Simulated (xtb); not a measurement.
Here is a job for xtb.
```
$ xtb mol.xyz --gfn 2 --chrg 1 --opt vtight --json

# file mol.xyz
4

S      0.04222298    -0.03620711     0.58970817
H     -0.50208296     1.03143019    -0.10200171
H      1.07800769    -0.10400488    -0.27828552
H     -0.66552778    -0.94946500    -0.21577054
```

### Question
What does this run give for the HOMO-LUMO gap, total energy at the end of the optimisation?

### Answer

* **HOMO-LUMO gap**: 7.76 eV
* **total energy at the end of the optimisation**: -4.2734 Eh
